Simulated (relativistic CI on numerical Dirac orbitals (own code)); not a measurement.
Radial Dirac CI calculation of Es IV.

Command:

```sh
python run_levels.py task.json out
```

Input:

```
atom Es  Z=99  charge=3  electrons=96
nucleus A=252  rms_radius_fm=5.8505
hamiltonian dirac-coulomb  breit=on  qed=on  c_scale=1
orbitals kli  potential=per-configuration
slater_scale 1
correlation none
mixing on
grid step=0.0125 r_max=64.9
scf mixing=0.4 start=green max_iterations=150 tolerance=0.0001 node_fill=0.05
configurations
  [Rn] 5f10
  [Xe] 4f14 5d10 5f12 6s2 6p4
end
```

Output:

```
SCF 1: [Rn] 5f10
 iter      energy (Ha)   residual   last orbital (Ha)
    1    -33877.542709   3.58e+00     -3.96861
    2    -33945.171099   1.26e+00     -2.45170
    3    -33950.467623   4.27e-01     -2.10161
    4    -33951.144902   1.68e-01     -2.14503
    5    -33951.260917   3.86e-02     -2.07965
    6    -33951.259763   1.26e-02     -2.05780
    7    -33951.264263   3.23e-03     -2.06484
    8    -33951.263699   4.18e-04     -2.06469
    9    -33951.263655   2.28e-04     -2.06464
   10    -33951.263605   3.85e-06     -2.06454
SCF 2: [Xe] 4f14 5d10 5f12 6s2 6p4
 iter      energy (Ha)   residual   last orbital (Ha)
    1    -33869.886301   3.74e+00     -3.96861
    2    -33943.769866   1.24e+00     -2.38359
    3    -33948.639392   4.41e-01     -2.04192
    4    -33949.221676   2.85e-01     -2.09675
    5    -33949.521384   8.37e-02     -2.01813
    6    -33949.526643   2.61e-02     -1.97561
    7    -33949.532983   1.23e-02     -1.98097
    8    -33949.536951   7.93e-04     -1.98673
    9    -33949.536910   5.38e-04     -1.98660
   10    -33949.536796   1.49e-05     -1.98633
orbital energies (Ha): 5p3/2 -10.5461  5d3/2 -6.4669  5d5/2 -5.9817  6s -3.4509  5f5/2 -1.5490  5f7/2 -1.4804  6p1/2 -2.6077  6p3/2 -2.0645
configuration averages (Ha): Dirac-Coulomb, Breit, QED
  5f10 6p6                    -33951.263605   49.323786   35.248463
  5f12 6p4                    -33949.536796   49.306855   35.245198
levels: no., configuration, term, J, E (cm-1), weight
   1 5f10 6p6               5I   8                0.0  0.80
   2 5f10 6p6               5I   7            10425.1  0.91
   3 5f10 6p6               3G   5            13575.6  0.38
   4 5f10 6p6               5I   6            14533.7  0.65
   5 5f10 6p6               3D   2            16729.9  0.27
   6 5f10 6p6               5I   5            20090.4  0.54
   7 5f10 6p6               5I   4            20361.8  0.45
   8 5f10 6p6               5F   4            21512.4  0.62
   9 5f10 6p6               3K   8            21757.0  0.45
  10 5f10 6p6               5G   6            24182.8  0.64
  11 5f10 6p6               5S   2            24891.8  0.51
  12 5f10 6p6               5F   3            25894.4  0.70
  13 5f10 6p6               5G   4            26678.5  0.29
  14 5f10 6p6               5F   1            26941.5  0.47
lowest total energy -33866.935731 Ha
end: converged
```

Against the reference input this run has: SCF tolerance 0.0001. The reference run ends at -33866.935728 Ha with Breit and QED terms.

With so few configurations and no correlation, terms lie too far apart (by 10 to 50 % or more near neutrality), their order can be wrong, and levels of other configurations are missing.
